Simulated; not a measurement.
Reaction (formal exchange of groups at a B–S bond): `CSBCl` + `CS[SiH3]` → `CS[SiH2]BCl` + CH₃SH

Calculated with an electronic-structure code (gas phase, PBE0-D4/def2-TZVP geometries, no zero-point term in ΔE). CCSD(T)/CBS adds triple-zeta CCSD(T) − MP2 to the extrapolated MP2 energy (def2 sets, frozen cores). This one scheme is used for every species. DFT in def2-TZVPP. B3LYP here is the variant with VWN-RPA as its local correlation; programs differ in this. One conformer a species, not always the lowest.

(1) Is it downhill or uphill in electronic energy at CCSD(T)/CBS, and by how much? (Best estimate.)

(2) What do these levels give: PBE-D4, r2SCAN-D4, PBE0-D4, B3LYP-D4, ωB97M-V, r2SCAN, PBE0, CCSD/def2-TZVPP, CCSD(T)/def2-TZVPP, MP2/def2-QZVPP, HF/CBS(def2), CCSD/CBS(def2)? (Estimate.)

Largest T1 diagnostic among the species: 0.013.

Answers

(1) Computed: Uphill: ΔE = +25.7 kcal/mol.

(2) The program gave: PBE-D4 26.0, r2SCAN-D4 27.3, PBE0-D4 25.8, B3LYP-D4 25.9, ωB97M-V 26.4, r2SCAN 27.5, PBE0 26.4, CCSD/def2-TZVPP 25.5, CCSD(T)/def2-TZVPP 26.0, MP2/def2-QZVPP 27.9, HF/CBS(def2) 25.7, CCSD/CBS(def2) 25.2 kcal/mol.

The D4 term adds −0.9 kcal/mol with B3LYP and −0.6 kcal/mol with PBE0; it sums over pairs of atoms, weighted by their polarisabilities, and B3LYP, whose exchange is more repulsive, gets the larger term.

Wall-clock times of runs on species here (6 to 11 atoms): PBE-D4/def2-TZVPP single point (4 runs), 0.4 to 3.1 s each; CCSD(T)/def2-TZVPP single point (4 runs), 1.4 s to 3 min each. They ran on 2 to 4 threads of various Arm Neoverse and Intel Xeon processors (where recorded). Some hosts were shared, so the times are rough. The program was a development build.
